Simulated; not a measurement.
Consider the isomerisation: `CN[SiH2]BN` → `BN[SiH2]NC`.

Gas-phase electronic energies from the program, PBE0-D4/def2-TZVP geometries. CCSD(T)/CBS is the MP2 limit (def2-TZVPP, def2-QZVPP) plus CCSD(T) − MP2 in def2-TZVPP, frozen cores. One conformer a species, not always the lowest.

```json
{"species": "`CN[SiH2]BN`", "CCSD/CBS(def2) energy (Eh)": "-466.76089"}
{"species": "`BN[SiH2]NC`", "CCSD/CBS(def2) energy (Eh)": "-466.79160"}
```

Problem. Work out ΔE.

Solution. ΔE = (-466.79160) − (-466.76089) = -0.03071 Eh = -80.6 kJ/mol. CCSD(T)/CBS gives -78.4 kJ/mol.

Largest T1 diagnostic among the species: 0.012.

In def2-TZVPP, CCSD(T) changes the Hartree–Fock value by +18.0 kJ/mol (the triples alone add +2.3 kJ/mol) and MP2 changes it by +10.9 kJ/mol. From PBE to PBE0 (25 % exact exchange), in def2-TZVPP and without D4, ΔE moves by −7.0 kJ/mol.

Wall-clock times of runs on species here: CCSD(T)/def2-TZVPP single point (2 runs), 2.4 to 4.5 min each. They ran on 4 threads of Arm Neoverse V2 or Intel Xeon Platinum 8488C. Shared hosts; development build.
